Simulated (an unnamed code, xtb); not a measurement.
One start, two levels: Ge2H3O2, drawn as [O]1[GeH][O][GeH2]1.

```xyz
7

O      0.6167     0.9648     0.6217
Ge     0.0482    -0.7299     0.6660
O     -0.1600    -0.6656    -1.1086
Ge     0.4074     1.0309    -1.1542
H      1.1822    -1.7042     1.0750
H     -1.3119    -0.8588     1.3980
H     -0.7826     1.9628    -1.4980
```
Charge 0, spin multiplicity 2.

With GFN2-xTB as run in xtb the first stationary point (minimum) lies 0.169 eV below the start; the intended bonds are there; point group Cs.

Problem. What does PBE0/def2-TZVP, unrestricted (unnamed code) give from the same start?

Solution. The same connectivity: the first stationary point (minimum) lies 0.045 eV below the start; the intended bonds are there; point group Cs.
Bond lengths (Å): O1–Ge2 1.804, O1–Ge4 1.813, Ge2–O3 1.804, Ge2–H5 1.536, Ge2–H6 1.536, O3–Ge4 1.813, Ge4–H7 1.573; angles (°): Ge2–O1–Ge4 91.6, O1–Ge2–O3 88.7, O1–Ge2–H5 113.4, O1–Ge2–H6 112.5, O3–Ge2–H5 113.4, O3–Ge2–H6 112.5, H5–Ge2–H6 113.9, Ge2–O3–Ge4 91.6, O1–Ge4–O3 88.1, O1–Ge4–H7 111.5, O3–Ge4–H7 111.5. GFN2-xTB: This xTB method has no spin polarisation; the multiplicity only sets the occupations.
PBE0: Another start of this set ends 0.157 eV lower at this level (bonds 2 Ge–H, 3 Ge–O, 1 H–O; C1).
PBE0: <S²> = 0.75. Bonds are judged by distance (1.2 times the sum of covalent radii, 1.32 for bridging hydrogen, 1.5 where pieces are held stiffly; atoms across a flat four-ring of two O, N, S or halogen bridges, and doubly bridged s-block atoms, are not joined).
